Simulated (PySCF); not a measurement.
## Induced dipoles and field energies

Species: C₄H₆GeO.
Cartesian coordinates in Å at the PBE0-D3(BJ)/def2-SVP level; atoms count from 1:
```xyz
12
C4H6GeO angstrom
Ge     2.1101    0.0671   -0.0844
C      0.1876    0.0217    0.1063
C     -0.6405    0.1331    1.1924
C     -1.9771    0.0154    0.7029
C     -1.8617   -0.1553   -0.6446
O     -0.5677   -0.1536   -1.0115
H      2.5314    1.2317   -0.9971
H      2.6202   -1.2514   -0.6910
H      2.6952    0.2622    1.3231
H     -0.3269    0.2815    2.2240
H     -2.9010    0.0533    1.2760
H     -2.5879   -0.2866   -1.4431
```

Level: CAM-B3LYP/def2-SVPD (PySCF); nuclei fixed, core orbitals frozen in the response. Permanent dipole (-0.574, 0.055, 0.603) D (1 au = 2.5417 D). Static polarisability (au):

```
x   102.21   1.45  -1.77
y     1.45  58.75   2.40
z    -1.77   2.40  77.17
```

Only the terms in μ and α are kept: μ(F) = μ + αF and ΔE = −μ·F − ½ F·αF.

(1) What do fields of 0.257 V/Å (0.005 au) along the six axis directions do?

(2) For the field (0.0005, 0.0000, -0.0040) au, what is the induced dipole, and what angle does it make with the field?

(3) Which field along μ doubles the dipole in that direction (linear response)?

(4) What field makes μF equal to kT at 298 K?

(5) A unit point charge sits 12 Å away. Estimate the induction energy −αe²/2R⁴ with the mean polarisability, treating the molecule as a point.

## Answers

(1) 
```
field along  induced x (D)  induced y (D)  induced z (D)  total size (D)  −μ·F (kJ/mol)  −½F·αF (kJ/mol)
         +x          1.299          0.018         -0.022           0.932         +2.965           -3.354
         −x         -1.299         -0.018          0.022           1.975         -2.965           -3.354
         +y          0.018          0.747          0.031           1.163         -0.284           -1.928
         −y         -0.018         -0.747         -0.031           1.076         +0.284           -1.928
         +z         -0.022          0.031          0.981           1.694         -3.114           -2.533
         −z          0.022         -0.031         -0.981           0.669         +3.114           -2.533
```

(2) αF = (0.148, -0.023, -0.787) D, at 3.9° to the field. The polarisability along this direction, F·αF/F², is 77.99 au, against a mean of 79.37 au.

(3) The polarisability along the dipole is 90.80 au, so F = 0.3283 au / 90.80 au = 0.0036 au = 0.19 V/Å; higher-order terms are ignored.

(4) kT = 0.9437 × 10⁻³ Eh, so F = 0.00287 au = 14.8 MV/cm.

(5) R = 22.68 bohr, so the energy is −79.4/(2 × 22.68⁴) Eh = -0.394 kJ/mol. The charge–dipole term at its most favourable orientation, −μe/R², is -1.68 kJ/mol.

Isolated species at its PBE0-D3(BJ)/def2-SVP geometry, gas phase. The calculation is non-relativistic, for germanium too.

The run behind these numbers computed excited states as well. Cost: about 60 s of CPU time on one thread; the machine was shared, so the figure is rough.
